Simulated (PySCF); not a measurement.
## Which determinant of AtI⁺ lies lowest?

Unrestricted PBE0; At def2-SVP with ECP60, I def2-SVP with ECP28; scalar-relativistic core potentials (PySCF 2.14). Outer shells of the fragments: At+ 5d10 6s2 6p4; I 4d10 5s2 5p5.

Followed along the bond (rough minima from three points):

```tsv
2Ms+1	unpaired	⟨S²⟩ at the start	R at minimum (Å)	Te (eV)
2	π ↑	0.75	2.70	0.00
4	σ ↑, π ↑↑	3.76	none in the scan	≤ 1.05
2	σ ↑, π ↑↓	1.76	none in the scan	≤ 1.48
2	σ ↓, π ↑↑	1.76	none in the scan	≤ 1.48
```

Solutions found at the starting distance of 2.835 Å, counted from the lowest of them; the search is not exhaustive and high or unbound solutions are not listed, so other states can lie among these:

| 2Ms+1 | unpaired | term | E (eV) | ⟨S²⟩ | ⟨Lz²⟩ | μ (D) |
| --- | --- | --- | --- | --- | --- | --- |
| 2 | π ↑ | ²Π | 0.00 | 0.75 | 1.00 | 0.36 |
| 4 | σ ↑, π ↑↑ | ⁴Σ⁻ | 1.03 | 3.76 | 0.00 | 0.50 |
| 2 | σ ↑, π ↑↓ | mixed | 1.46 | 1.76 | 2.01 | 0.56 |
| 2 | σ ↓, π ↑↑ | mixed | 1.46 | 1.76 | 0.00 | 0.54 |
| 4 | σ ↑, π ↑↑ | mixed | 2.03 | 3.75 | 2.01 | 1.08 |
| 2 | σ ↑ | mixed | 2.13 | 0.75 | 2.00 | 0.64 |

A term symbol is given only where ⟨S²⟩ and ⟨Lz²⟩ are close to those of a pure state; real π, δ and φ orbitals otherwise mix terms. A positive dipole points towards I; it is taken about the centre of mass and depends on that origin.

These are scalar-relativistic numbers at best; spin–orbit coupling would shift them, the dissociation energy most. Counting both spins, an empty level lies below a filled one in some of these solutions, because spin and occupation are held.

Timing: the PySCF run behind this (2 atoms in its input) took 17 s (wall time) on one thread (processor not recorded).
